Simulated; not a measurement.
Born–Oppenheimer molecular dynamics of C2H7AlO (11 atoms, charge 0, multiplicity 1). It starts from a rough guess of a transition structure, not a stationary point.

Method: UKS CAM-B3LYP-D4/STO-3G.

| Quantity | Value |
| --- | --- |
| ensemble | NVE (velocity Verlet) |
| time step | 0.5 fs |
| steps asked | 150 |
| starting velocities drawn for | 300 K |
| seed | 715456 |

Frames 0.5 fs apart, positions in Å.

Velocities at 45 fs (Å/ps):

```
Al 4.62 -8.45 -10.22
H 3.17 -61.39 34.31
O 8.61 3.74 6.98
C -8.03 -3.52 2.58
H -58.96 11.38 82.27
C -7.79 14.13 2.19
H 14.28 -18.08 8.18
H -2.61 3.53 -6.45
H -11.76 68.54 -10.72
H 5.52 25.54 9.86
H -21.66 10.92 -11.48
```

```xyz
11
Properties=species:S:1:pos:R:3 time_fs=45 energy_less_start_eV=-1.430 T=1529
Al -0.050 -0.449 -0.266
H 0.709 -0.471 -2.034
O -0.521 0.992 0.366
C -0.472 2.364 -0.058
H 0.124 2.573 -1.160
C -0.106 -2.159 0.986
H -1.600 2.682 -0.111
H 0.135 2.987 0.799
H 0.665 -2.914 0.874
H -1.095 -2.706 0.892
H 0.059 -1.709 2.000
11
Properties=species:S:1:pos:R:3 time_fs=45.5 energy_less_start_eV=-1.828 T=1867
Al -0.048 -0.453 -0.271
H 0.709 -0.502 -2.012
O -0.516 0.993 0.369
C -0.476 2.362 -0.056
H 0.092 2.578 -1.115
C -0.110 -2.152 0.987
H -1.590 2.673 -0.107
H 0.132 2.987 0.793
H 0.659 -2.880 0.868
H -1.091 -2.692 0.898
H 0.047 -1.704 1.993
11
Properties=species:S:1:pos:R:3 time_fs=46 energy_less_start_eV=-2.236 T=2213
Al -0.045 -0.458 -0.276
H 0.704 -0.532 -1.980
O -0.512 0.995 0.373
C -0.480 2.361 -0.055
H 0.056 2.582 -1.063
C -0.115 -2.144 0.988
H -1.576 2.666 -0.103
H 0.124 2.984 0.781
H 0.657 -2.847 0.860
H -1.084 -2.677 0.905
H 0.034 -1.701 1.986
11
Properties=species:S:1:pos:R:3 time_fs=46.5 energy_less_start_eV=-2.575 T=2500
Al -0.042 -0.463 -0.282
H 0.694 -0.562 -1.938
O -0.508 0.997 0.377
C -0.483 2.359 -0.054
H 0.018 2.584 -1.008
C -0.119 -2.135 0.988
H -1.559 2.659 -0.100
H 0.112 2.979 0.765
H 0.657 -2.817 0.851
H -1.077 -2.660 0.912
H 0.019 -1.700 1.979
11
Properties=species:S:1:pos:R:3 time_fs=47 energy_less_start_eV=-2.771 T=2665
Al -0.039 -0.468 -0.288
H 0.680 -0.591 -1.887
O -0.503 0.999 0.380
C -0.486 2.358 -0.052
H -0.021 2.587 -0.955
C -0.124 -2.125 0.989
H -1.540 2.655 -0.097
H 0.096 2.971 0.745
H 0.662 -2.790 0.840
H -1.069 -2.643 0.920
H 0.004 -1.698 1.972
11
Properties=species:S:1:pos:R:3 time_fs=47.5 energy_less_start_eV=-2.797 T=2690
Al -0.036 -0.473 -0.294
H 0.662 -0.618 -1.829
O -0.499 1.001 0.384
C -0.490 2.357 -0.050
H -0.056 2.590 -0.908
C -0.129 -2.115 0.988
H -1.522 2.653 -0.094
H 0.077 2.961 0.721
H 0.672 -2.768 0.828
H -1.063 -2.627 0.929
H -0.012 -1.697 1.968
11
Properties=species:S:1:pos:R:3 time_fs=48 energy_less_start_eV=-2.728 T=2639
Al -0.033 -0.479 -0.300
H 0.641 -0.645 -1.763
O -0.494 1.002 0.388
C -0.493 2.355 -0.046
H -0.084 2.595 -0.876
C -0.135 -2.103 0.988
H -1.508 2.653 -0.091
H 0.056 2.952 0.697
H 0.685 -2.749 0.814
H -1.059 -2.612 0.937
H -0.029 -1.696 1.966
11
Properties=species:S:1:pos:R:3 time_fs=48.5 energy_less_start_eV=-2.708 T=2624
Al -0.030 -0.484 -0.307
H 0.617 -0.671 -1.692
O -0.490 1.003 0.392
C -0.497 2.353 -0.041
H -0.103 2.604 -0.863
C -0.140 -2.090 0.987
H -1.497 2.656 -0.087
H 0.035 2.943 0.674
H 0.700 -2.732 0.800
H -1.057 -2.599 0.945
H -0.045 -1.694 1.967
11
Properties=species:S:1:pos:R:3 time_fs=49 energy_less_start_eV=-2.786 T=2683
Al -0.026 -0.490 -0.313
H 0.592 -0.696 -1.620
O -0.485 1.004 0.396
C -0.501 2.350 -0.034
H -0.112 2.618 -0.872
C -0.145 -2.077 0.985
H -1.493 2.663 -0.084
H 0.014 2.937 0.654
H 0.716 -2.718 0.785
H -1.060 -2.590 0.952
H -0.061 -1.691 1.972
11
Properties=species:S:1:pos:R:3 time_fs=49.5 energy_less_start_eV=-2.843 T=2723
Al -0.023 -0.495 -0.319
H 0.567 -0.720 -1.550
O -0.481 1.004 0.400
C -0.506 2.346 -0.026
H -0.113 2.635 -0.900
C -0.150 -2.063 0.983
H -1.496 2.672 -0.080
H -0.003 2.935 0.640
H 0.732 -2.704 0.770
H -1.066 -2.583 0.958
H -0.076 -1.688 1.980
11
Properties=species:S:1:pos:R:3 time_fs=50 energy_less_start_eV=-2.738 T=2633
Al -0.020 -0.501 -0.324
H 0.545 -0.745 -1.486
O -0.476 1.004 0.404
C -0.511 2.342 -0.019
H -0.107 2.653 -0.940
C -0.154 -2.049 0.981
H -1.506 2.684 -0.076
H -0.017 2.938 0.634
H 0.745 -2.690 0.756
H -1.075 -2.579 0.963
H -0.090 -1.683 1.990
11
Properties=species:S:1:pos:R:3 time_fs=50.5 energy_less_start_eV=-2.471 T=2412
Al -0.017 -0.507 -0.329
H 0.529 -0.771 -1.435
O -0.471 1.004 0.407
C -0.516 2.337 -0.011
H -0.099 2.671 -0.987
C -0.158 -2.034 0.978
H -1.522 2.698 -0.071
H -0.025 2.949 0.637
H 0.755 -2.676 0.743
H -1.087 -2.578 0.966
H -0.103 -1.678 2.002
```

Of the whole run (75 fs, mean temperature of the second half 2011 K): The conserved energy stayed within 2.8 meV per atom of its start (net change 0.081 meV per atom), so there is no drift, though single steps change it by up to 21 meV in the whole system, a sign of fast motions only just resolved. The kinetic energy rose, since the run started high on the potential surface and went downhill. A run of 0.075 ps of so small a system gives no equilibrium averages. The orbitals were unrestricted but ended closed-shell. Limits of this set-up: minimal basis.

The run took 7.4 min on 1 thread of Arm Neoverse V1, with other jobs on the host, peak memory 0.13 GiB.
